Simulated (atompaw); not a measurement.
**plutonium (Pu): PAW (atompaw) pseudisation with PBE, scalar-relativistic reference atom.**

* Element: Pu (Z = 94)
* Generator: atompaw 4.2.0.5
* Type: PAW
* Functional: PBE
* Relativity: scalar-relativistic
* Frozen core: [Rn]
* Valence charge: 8
* Reference configuration: 5f6 6d0 7s2 7p0
* Partial waves: 7s (bound): rc 3.00 bohr; 7s channel at 0.1 Ry: rc 3.00 bohr; 7p (bound, empty): rc 3.00 bohr; 7p channel at 3.2 Ry: rc 3.00 bohr; 6d (bound, empty): rc 3.00 bohr; 6d channel at 0.35 Ry: rc 3.00 bohr; 5f (bound): rc 1.50 bohr; 5f channel at 0.15 Ry: rc 1.50 bohr
* Local potential: troulliermartins scheme with l = 4 at 0.5 Ry, radius 2.30 bohr
* Core correction: smooth core density matched at 2.05 bohr
* Augmentation charge: besselshape compensation charge, radius 2.90 bohr; PAW radius 3.00 bohr; waves and projectors: custom rrkj gramschmidtortho

All-electron outer shells of the reference configuration (PBE, scalar-relativistic, ld1.x):

| shell | level (eV) | outermost node (bohr) | outermost maximum (bohr) |
| --- | --- | --- | --- |
| 6s | -49.01 | 0.75 | 1.29 |
| 6p | -22.38 | 0.85 | 1.56 |
| 7s | -3.85 | 1.69 | 3.47 |
| 5f | -1.97 | 0.42 | 0.99 |
| 6d | -1.32 | 1.03 | 2.48 |
| 7p | -0.96 | 2.19 | 5.18 |

Results:

- Cutoffs needed: 70 Ry and 100 Ry (the cutoffs (Ry, on a coarse ladder) from which the occupation-weighted sum of valence levels, in a spherical-Bessel basis at the reference potential, stays within 10 and 1 mRy of its value at 400 Ry)
- Ghost test: ghost states, extra bound levels that the all-electron valence spectrum of the same l lacks: s at -90.1 eV, p at -77.1 eV; a true bound ghost makes a file unfit for plane-wave use (spherical-Bessel basis up to 400 Ry, 20 bohr box)
- Lowest eigenvalue of the overlap operator: 0.01 (p channel)
- Overlap eigenvalues printed by atompaw (projector basis): 0.0206, 0.0649, 0.173, 2.73, 2.82, 10.7, 18, 28.3
- Share of each valence orbital outside the PAW sphere: 7s 78 %, 7p 96 %, 6d 57 %, 5f 5 %

Generation and tests took about 26 s on one core of a shared server CPU.
